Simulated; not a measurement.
Task: The mean radii <r> (bohr) of the occupied orbitals of an atom or ion are listed with their occupations. All-electron calculation, scalar-relativistic Kohn-Sham, BLYP, spin-polarised, spherical densities, finite nucleus; Fermi nuclear charge, rms radius of each element as measured or else 0.836 A^(1/3) + 0.57 fm. Program: a radial shooting solver on a logarithmic mesh with Libxc functionals.

| orbital | occ. | <r> |
|---|---|---|
| 1s up | 1 | 0.01142 |
| 1s down | 1 | 0.01142 |
| 2s up | 1 | 0.04757 |
| 2s down | 1 | 0.04757 |
| 2p up | 3 | 0.04585 |
| 2p down | 3 | 0.04585 |
| 3s up | 1 | 0.1178 |
| 3s down | 1 | 0.1178 |
| 3p up | 3 | 0.1221 |
| 3p down | 2 | 0.1221 |

Name the element and its charge. Open shells, if any, are filled with parallel spins first.

Result: Z = 103, lawrencium, charge +86: Lr86+ in [Ne] 3s2 3p5. The 1s radius gives Z: for a bare nucleus <r> = (2 gamma + 1)/(2Z) with gamma = sqrt(1 - (Z/c)^2), 0.01126 bohr for Z = 103, and screening makes it slightly larger (0.01142 here). The occupations add up to 17, and the charge is Z minus that.

Run time: the calculation behind this took 0.11 s on one thread (processor not recorded).
